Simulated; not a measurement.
Me2Al(BH4) (C₂H₁₀AlB), 14 atoms. Hardware: 4 threads of Arm Neoverse V2 on a shared host.

Correlated methods freeze 8 core orbitals.

(1) How many basis functions does each of these runs have, and roughly what does it cost? r2SCAN-D4/def2-TZVP, charge 1 doublet at the geometry of the charge 0 singlet, energy, from earlier orbitals; r2SCAN0-D4/def2-TZVP, charge 0 singlet, energy, from earlier orbitals; PBE0-D4/def2-TZVP, charge 1 doublet at the geometry of the charge 0 singlet, energy, from earlier orbitals; PBE0-D4/def2-SVP, charge -1 doublet at the geometry of the charge 0 singlet, energy with a search over starts; PBE-D4/def2-TZVPD, charge -1 doublet at the geometry of the charge 0 singlet, energy, from earlier orbitals; PBE0-D4/def2-TZVP, charge 0 triplet at the geometry of the charge 0 singlet, energy; PBE-D4/def2-TZVP, charge 1 doublet at the geometry of the charge 0 singlet, energy, from earlier orbitals; PBE-D4/def2-TZVP, charge 0 singlet, energy, from earlier orbitals; r2SCAN-D4/def2-TZVPD, charge 0 singlet, energy, from earlier orbitals; r2SCAN-D4/def2-TZVPD, charge -1 doublet at the geometry of the charge 0 singlet, energy, from earlier orbitals; B2PLYP/def2-TZVP, charge 0 singlet, energy, from earlier orbitals; PBE0-D4/def2-TZVP, charge 0 singlet, energy and forces, from earlier orbitals.

Results:

(1) Other jobs shared the machine, so times can vary by a factor of up to 3. A dash marks memory too small to be measured apart from the calling script's.

```
                                                                                                           run  functions  fitting or Cholesky vectors  wall time  peak host memory (GiB)
                                             PBE-D4/def2-TZVP, charge 0 singlet, energy, from earlier orbitals        190                         1228      1.2 s                       –
                                 PBE0-D4/def2-TZVP, charge 0 singlet, energy and forces, from earlier orbitals        190                         1248      2.4 s                       –
                                             B2PLYP/def2-TZVP, charge 0 singlet, energy, from earlier orbitals        190                         1306      2.7 s                       –
     PBE-D4/def2-TZVP, charge 1 doublet at the geometry of the charge 0 singlet, energy, from earlier orbitals        190                         1228      2.7 s                       –
                                         r2SCAN0-D4/def2-TZVP, charge 0 singlet, energy, from earlier orbitals        190                         1248      2.8 s                       –
 PBE0-D4/def2-SVP, charge -1 doublet at the geometry of the charge 0 singlet, energy with a search over starts        110                         1276      3.7 s                       –
                                         r2SCAN-D4/def2-TZVPD, charge 0 singlet, energy, from earlier orbitals        244                         1287      3.8 s                       –
    PBE0-D4/def2-TZVP, charge 1 doublet at the geometry of the charge 0 singlet, energy, from earlier orbitals        190                         1248      4.4 s                       –
                           PBE0-D4/def2-TZVP, charge 0 triplet at the geometry of the charge 0 singlet, energy        190                         1248      5.5 s                       –
  r2SCAN-D4/def2-TZVP, charge 1 doublet at the geometry of the charge 0 singlet, energy, from earlier orbitals        190                         1228        7 s                       –
   PBE-D4/def2-TZVPD, charge -1 doublet at the geometry of the charge 0 singlet, energy, from earlier orbitals        244                         1287       11 s                       –
r2SCAN-D4/def2-TZVPD, charge -1 doublet at the geometry of the charge 0 singlet, energy, from earlier orbitals        244                         1287       21 s                       –
```
